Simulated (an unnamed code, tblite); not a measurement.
Cost and result up the ladder for `C#Cc1ccc(C#Cc2ccc(C#Cc3ccccc3)cc2)cc1` (38 atoms). Charge 0, multiplicity 1. Geometry: r2SCAN-D4/def2-SVP.

```xyz
38

C    -9.0836    4.0827   -2.8032
C    -8.0136    3.6019   -2.4740
C    -6.7623    3.0392   -2.0890
C    -6.6942    2.0688   -1.0655
C    -5.4742    1.5199   -0.6903
C    -4.2772    1.9222   -1.3243
C    -3.0274    1.3602   -0.9393
C    -1.9531    0.8764   -0.6053
C    -0.7035    0.3152   -0.2183
C    -0.2093   -0.8487   -0.8485
C     1.0107   -1.3959   -0.4707
C     1.7824   -0.8013    0.5527
C     3.0325   -1.3620    0.9393
C     4.1080   -1.8450    1.2692
C     5.3596   -2.4074    1.6562
C     5.4242   -3.3770    2.6807
C     6.6510   -3.9236    3.0555
C     7.8294   -3.5179    2.4199
C     7.7757   -2.5585    1.4031
C     6.5545   -2.0051    1.0204
C     1.2879    0.3628    1.1826
C     0.0679    0.9103    0.8049
C    -4.3467    2.8925   -2.3490
C    -5.5669    3.4412   -2.7241
H   -10.0268    4.5077   -3.0927
H    -7.6156    1.7526   -0.5702
H    -5.4288    0.7695    0.1029
H    -0.8002   -1.3158   -1.6405
H     1.3860   -2.2963   -0.9634
H     4.5008   -3.6908    3.1742
H     6.6881   -4.6741    3.8506
H     8.7895   -3.9504    2.7161
H     8.6946   -2.2385    0.9031
H     6.5073   -1.2553    0.2265
H     1.8787    0.8296    1.9747
H    -0.3075    1.8105    1.2980
H    -3.4255    3.2086   -2.8448
H    -5.6124    4.1915   -3.5175
```

The unnamed code on 2 threads of AMD EPYC 7R13 on a shared host and a share (18 GiB) of an NVIDIA H100 80GB HBM3; xTB runs through tblite. Times are rough, summed over both states, and most runs start from the orbitals of an earlier one. PBE0-D4/def2-TZVP serves as the yardstick here, not as an exact answer. The other state is a doublet.

The xTB rows come from tblite. Single mean-field runs in def2-TZVP are fitted with def2-universal-jkfit. HOMO above LUMO, or a gap near zero within one spin, warns that the state may not be the lowest or that an electron is smeared out.

Raw xTB energies of ions are shifted by several eV.

```tsv
level	functions	wall time	vertical IE (eV)	difference from PBE0-D4/def2-TZVP (eV)	remarks
GFN2-xTB	110	–	11.89	4.21	–
GFN1-xTB	124	–	12.84	5.16	–
PBE-D4/def2-TZVP (with forces)	828	17 s	7.26	-0.42	gap within one spin near zero (+1 doublet)
PBE0-D4/def2-TZVP	828	24 s	7.68	0.00	–
```
